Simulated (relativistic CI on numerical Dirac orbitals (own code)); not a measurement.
Calculated at this level of theory: Dirac-Coulomb-Breit CI, separate exchange-only KLI orbitals for each configuration, model QED, unscaled Slater integrals (own radial code, finite nucleus).

CI space (outside the closed core [Kr] 4d10): 4f14.5s2.5p6.5d9, 4f14.5s2.5p6.5d8.5f, 4f14.5s2.5p5.5d10, 4f14.5s2.5p6.5d8.6s, 4f14.5s2.5p6.5d8.5g, 4f14.5s2.5p5.5d9.5f, 4f14.5s.5p6.5d10, 4f14.5s2.5p6.5d7.5f.6s, 4f14.5s2.5p6.5d8.6p, 4f14.5s2.5p5.5d9.5g, 4f14.5s.5p6.5d9.5f, 4f14.5s2.5p6.5d7.6s.6p, 4f14.5s2.5p6.5d7.5f.5g, 4f14.5s2.5p6.5d8.6d, 4f14.5s2.5p5.5d9.6s, 4f14.5s.5p6.5d9.5g, 4f14.5s2.5p6.5d8.6f, 4f14.5s2.5p6.5d8.7s, 4f14.5s2.5p5.5d9.6p, 4f14.5s2.5p6.5d8.7p, 4f13.5s2.5p6.5d10, 4f14.5p6.5d10.5f, 4f14.5p6.5d10.6p, 4f14.5s2.5p6.5d7.6s2, 4f14.5s2.5p6.5d6.5f.6s2, 4f14.5s2.5p6.5d6.5g.6s2, 4f14.5s2.5p5.5d7.5f.6s2, 4f14.5p6.5d10.6s, 4f14.5p5.5d10.5f.6s, 4f14.5p6.5d10.5g, 4f14.5p5.5d10.5f.5g, 4f14.5p6.5d9.6s2, 4f14.5p6.5d8.5f.6s2, 4f14.5p5.5d10.6s2, 4f14.5p6.5d8.5g.6s2, 4f14.5p5.5d9.5f.6s2. Double excitations out of closed p, d and f shells are left out; levels of such configurations are missing from the list, as are those of other unlisted configurations, and high levels can miss mixing partners.

At this charge energies of transitions that change n are usually good to better than 1 %, and those within a shell (Δn = 0) to a few per cent.

Outline of the computed level scheme of Fl XXXVIII. Lowest level of each configuration: 4f14.5s2.5p6.5d9 2D_5/2 at 0.000 eV; 4f14.5s2.5p6.5d8.5f 4D°_5/2 at 206.922 eV; 4f14.5s2.5p5.5d10 2P°_3/2 at 215.740 eV; 4f14.5s2.5p6.5d8.6s 4F_9/2 at 258.160 eV.

Some strong electric-dipole decays among the lowest 45 levels: 4f14.5s2.5p6.5d8.5f 2F°_5/2 → 4f14.5s2.5p6.5d9 2D_5/2 (6.8e+11 s⁻¹); 4f14.5s2.5p6.5d8.5f 2G°_7/2 → 4f14.5s2.5p6.5d9 2D_5/2 (6.3e+11 s⁻¹); 4f14.5s2.5p6.5d8.5f 2D°_3/2 → 4f14.5s2.5p6.5d9 2D_5/2 (5.0e+11 s⁻¹); 4f14.5s2.5p6.5d8.5f 4G°_5/2 → 4f14.5s2.5p6.5d9 2D_5/2 (9.7e+09 s⁻¹); 4f14.5s2.5p6.5d8.5f 2F°_7/2 → 4f14.5s2.5p6.5d9 2D_5/2 (9.2e+09 s⁻¹); 4f14.5s2.5p6.5d8.5f 4H°_7/2 → 4f14.5s2.5p6.5d9 2D_5/2 (7.4e+09 s⁻¹); 4f14.5s2.5p5.5d10 2P°_3/2 → 4f14.5s2.5p6.5d9 2D_5/2 (7.0e+09 s⁻¹); 4f14.5s2.5p6.5d8.5f 4F°_5/2 → 4f14.5s2.5p6.5d9 2D_5/2 (5.7e+09 s⁻¹).

LS names give the leading component of a level, which can be under half, so a name can repeat, a term be missing and a line seem to break the LS rules.

Time and hardware: the calculation behind this took 20 s of wall time on one thread of Intel Xeon Platinum 8259CL (Skylake/Cascade Lake). The host was shared with other jobs, which can slow a run.
